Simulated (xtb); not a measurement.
C₇H₈, SMILES C1C2C3C2C2C1C32. All values are semi-empirical tight-binding results from xtb (GFN2-xTB unless named), good for trends rather than for accurate numbers. Coordinates come from a GFN2-xTB optimisation. One conformer was computed; it need not be the lowest.

```json
{
 "point_group_as_xtb_finds_it": "C2v",
 "orbital_gap": "7.04 eV",
 "dipole_moment": "0.17 D",
 "zero_point_energy": "79.8 kcal/mol",
 "G − E(el) at 298.15 K (modified RRHO)": "62.8 kcal/mol",
 "static polarisability (D4 model)": "65.8 bohr³",
 "solvation energy, GFN2-xTB/ALPB(water)": "-0.3 kcal/mol",
 "solvation energy, GFN2-xTB/ALPB(ch2cl2)": "-4.3 kcal/mol"
}
```

Computed IR lines (harmonic; lines under 4 % of the strongest left out, lines within 3 cm⁻¹ merged):
ν (cm⁻¹): 845 (w), 870 (w), 1022 (w), 1391 (w), 2974 (s), 2990 (m), 3088 (s), 3114 (vs), 3118 (vs), 3124 (m) (against the strongest line: vs over 80 %, s over 45 %, m over 15 %, w over 4 %, vw less)
